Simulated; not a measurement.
Reactions of CH$_{4}$Cl$_{2}$GaN (`C[NH][Ga]([Cl])[Cl]`).

Gas-phase electronic energies from the program, PBE0-D4/def2-TZVP geometries. CCSD(T)/CBS is the MP2 limit (def2-TZVPP, def2-QZVPP) plus CCSD(T) − MP2 in def2-TZVPP, frozen cores. This one scheme is used for every species. Functionals use def2-TZVPP. B3LYP here is the variant with VWN-RPA as its local correlation; programs differ in this. def2 core potentials past Kr. For Ga, Mo outer-core shells are correlated without core-valence functions, which leaves a few kJ/mol of doubt a bond. Scalar relativity is left out up to krypton. Each species was taken in one conformer, which may not be the lowest.

| reaction | PBE-D4 (eV) | B3LYP-D4 (eV) | HF/CBS(def2) (eV) | r2SCAN-D4 (eV) | CCSD(T)/CBS(def2) (eV) |
| --- | --- | --- | --- | --- | --- |
| `C[NH][Ga]([Cl])[Cl]` + `CC(C)C` → `[CH3][Ga]([Cl])[Cl]` + `CNC(C)C` | 0.50 | 0.56 | 0.64 | 0.55 | 0.60 |
| `C[NH][Ga]([Cl])[Cl]` + `FC1(S)CO1` → `CSC1(F)CO1` + `[NH2][Ga]([Cl])[Cl]` | -0.40 | -0.39 | -0.40 | -0.44 | -0.43 |
| `C[NH][Ga]([Cl])[Cl]` + `[CH3][Al-]1([Cl])[O]C=CC=[O+]1` → `[Cl][Ga-]1([Cl])[O]C=CC=[O+]1` + `C[NH][Al]([CH3])[Cl]` | 0.55 | 0.56 | 0.54 | 0.55 | 0.59 |
| `C[NH][Ga]([Cl])[Cl]` + `FCS` → `[SH][Ga]([Cl])[Cl]` + `CNCF` | -0.76 | -0.75 | -0.80 | -0.78 | -0.69 |
| `C[NH][Ga]([Cl])[Cl]` + CH₃OH → `C[O][Ga]([Cl])[Cl]` + CH₃NH₂ | -0.06 | -0.07 | -0.11 | -0.08 | -0.02 |
| `C[NH][Ga]([Cl])[Cl]` + `[OH][Mo]([F])(=[S])([Cl])[Cl]` → `C[O][Mo]([F])(=[S])([Cl])[Cl]` + `[NH2][Ga]([Cl])[Cl]` | -0.16 | -0.19 | -0.17 | -0.19 | -0.18 |
| `C[NH][Ga]([Cl])[Cl]` + `CCCCCS` → `C[NH][Ga]([SH])[Cl]` + `CCCCCCl` | 0.31 | 0.34 | 0.39 | 0.34 | 0.34 |
| `C[NH][Ga]([Cl])[Cl]` + `C=CCS` → `C=[CH][Ga]([Cl])[Cl]` + `CNCS` | 0.68 | 0.71 | 0.73 | 0.73 | 0.74 |
| `C[NH][Ga]([Cl])[Cl]` + `C#CCCCC` → `C#[C][Ga]([Cl])[Cl]` + `CCCCNC` | 0.62 | 0.61 | 0.57 | 0.61 | 0.60 |

Largest T1 diagnostic: 0.024, for `C[O][Mo]([F])(=[S])([Cl])[Cl]`.

Wall-clock times of runs on species here (5 to 19 atoms): PBE-D4/def2-TZVPP single point (27 runs), 1.1 to 11 s each on 2 to 8 threads, plus one NVIDIA H100 GPU for 7 of the runs; PBE0-D4/def2-TZVP vibrational analysis (24 runs), 25 s to 6.8 min each on 2 to 8 threads, plus one NVIDIA H100 GPU for 4 of the runs. They ran on various AMD EPYC, Arm Neoverse and Intel Xeon processors (where recorded). Some hosts and some GPUs were shared with other jobs. The program was a development build.
